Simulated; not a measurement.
Consider the formal exchange of groups at a B–Al bond: `[AlH2][BH]Cl` + `BC` → `BCBCl` + `[AlH3]`.

Gas-phase electronic energies from the program, PBE0-D4/def2-TZVP geometries. CCSD(T)/CBS is the MP2 limit (def2-TZVPP, def2-QZVPP) plus CCSD(T) − MP2 in def2-TZVPP, frozen cores. This one scheme is used for every species. Functionals use def2-TZVPP. Each species was taken in one conformer, which may not be the lowest.

`[AlH2][BH]Cl`:

```xyz
6

Al    0.604   -0.242   -0.838
B    -0.669    0.430    0.730
Cl   -0.774   -0.571    2.169
H     2.138    0.176   -0.871
H     0.047   -1.211   -1.970
H    -1.345    1.417    0.780
```

`BC`:

Cartesian coordinates in Å:
```
B -0.540 -0.584 -0.375
C 0.358 0.454 0.343
H -0.423 -1.757 -0.154
H -1.324 -0.244 -1.215
H 0.736 0.145 1.319
H 1.243 0.522 -0.314
H -0.051 1.464 0.395
```

`BCBCl`:

Z-matrix (Å, degrees):
```
C
B 1 1.549
B 1 1.554 2 108.2
H 1 1.089 2 114.0 3 128.9
H 1 1.104 2 103.3 3 -109.9
Cl 2 1.749 1 121.1 3 -111.6
H 2 1.193 1 122.5 3 66.9
H 3 1.197 1 119.8 2 -60.2
H 3 1.196 1 121.2 2 118.9
```

`[AlH3]`:

Z-matrix (Å, degrees):
```
Al
H 1 1.586
H 1 1.586 2 120.0
H 1 1.586 2 120.0 3 -179.9
```

| level | ΔE (kcal/mol) |
| --- | --- |
| LDA (SPW92) | -13.3 |
| HF/def2-TZVPP | -12.0 |

What does CCSD(T)/CBS give? (Best estimate.)

The calculation gave: -12.2 kcal/mol. The listed levels differ from it by -1.1, 0.2 kcal/mol.

What do rigid-rotor, harmonic-oscillator terms from PBE0-D4/def2-TZVP frequencies (298.15 K, 1 bar) make of the CCSD(T)/CBS value? (An estimate is asked.)

Computed: ΔZPE = -1.3 kcal/mol, ΔH = -13.7 kcal/mol, ΔS = -30 J/(mol·K), ΔG = -11.5 kcal/mol.

Largest T1 diagnostic among the species: 0.013.

At CCSD(T), def2-SVP lies −1.7 kcal/mol from the extrapolated value and def2-TZVPP −0.3 kcal/mol. The D4 term adds −0.9 kcal/mol with B3LYP and −0.5 kcal/mol with PBE0; it sums over pairs of atoms, weighted by their polarisabilities, and B3LYP, whose exchange is more repulsive, gets the larger term.

B3LYP here is the variant with VWN-RPA as its local correlation; programs differ in this.

CCSD(T)/CBS has its own doubt, a few kJ/mol and more with outer-core shells, so smaller differences from it don't rank the levels.

Wall times of runs on species here (4 to 9 atoms): CCSD(T)/def2-SVP single point (4 runs), 0.15 to 2.9 s each on 2 threads; PBE0-D4/def2-TZVPP single point (4 runs), 0.35 to 3.3 s each on 2 threads; CCSD(T)/def2-QZVPP single point (2 runs), 4.9 to 6.5 s each on 2 threads, plus one NVIDIA H100 GPU for one of the runs; PBE0-D4/def2-TZVP relaxation (4 runs), 1.1 to 43 s each on 2 threads; MP2/def2-QZVPP single point (2 runs), 8.5 to 22 s each on 2 threads; PBE0-D4/def2-TZVP vibrational analysis (4 runs), 6 s to 2 min each on 2 threads. The processor was Arm Neoverse V1 (where recorded). Some hosts and some GPUs were shared, and the program was a development build.
